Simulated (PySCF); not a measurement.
## One molecule, a ladder of functionals, a line

Molecule: SMILES C#CB(Br)C[SiH3], C$_{3}$H$_{6}$BBrSi.

Bonds (- single, = double, # triple, : aromatic): C1#C2 1.218 Å, C2-B3 1.520 Å, B3-Br4 1.925 Å, B3-C5 1.547 Å, C5-Si6 1.900 Å. C1 carries H7; C5 carries H8, H9; Si6 carries H10, H11, H12.

GIAO shieldings (ppm, equivalent atoms averaged) in PySCF on the PBE0-D3(BJ)/def2-SVP geometry, basis pcSseg-1, gas phase, non-relativistic:

```tsv
functional	exact exchange (%)	σ(C2)	σ(C5)	σ(B3)	σ(Br4)
BLYP	0	80.3	150.8	30.6	1911.0
BP86	0	83.8	155.2	35.5	1929.2
PBE	0	83.5	155.4	34.8	1921.3
B3LYP	20	86.5	156.4	33.7	2014.2
PBE0	25	91.3	161.9	38.6	2049.9
BHandHLYP	50	95.5	163.5	39.2	2146.2
HF	100	111.5	174.2	51.8	2331.3
```

Question: Fit each shielding as a line in the percentage of exact exchange.

Answer: σ(C2) = 82.4 + 0.29 x (rms 1.5 ppm); σ(C5) = 154.0 + 0.20 x (rms 1.9 ppm); σ(B3) = 32.9 + 0.18 x (rms 2.2 ppm); σ(Br4) = 1927.9 + 4.14 x (rms 11.5 ppm). The functionals also differ in their semilocal parts, which the line can't hold; Hartree–Fock has no correlation at all.

Question: What does the line predict for mPW1PW91 (25 %), and what does the run give?

Answer: σ(C2): 89.7 predicted, 91.0 computed; σ(C5): 159.0 predicted, 161.2 computed; σ(B3): 37.4 predicted, 38.6 computed; σ(Br4): 2031.4 predicted, 2051.9 computed ppm.

Timing: 8 timed runs behind this (inputs of 12 atoms) took 9.7 to 22 s of wall time each (median 17 s), on one thread of Arm Neoverse V2. Among them: HF/pcSseg-1 NMR shielding, 9.7 s; PBE0/pcSseg-1 NMR shielding, 16 s; BP86/pcSseg-1 NMR shielding, 21 s; PBE/pcSseg-1 NMR shielding, 22 s. The times give a sense of scale, and aren't a controlled comparison. The hosts were shared, so the times are rough.
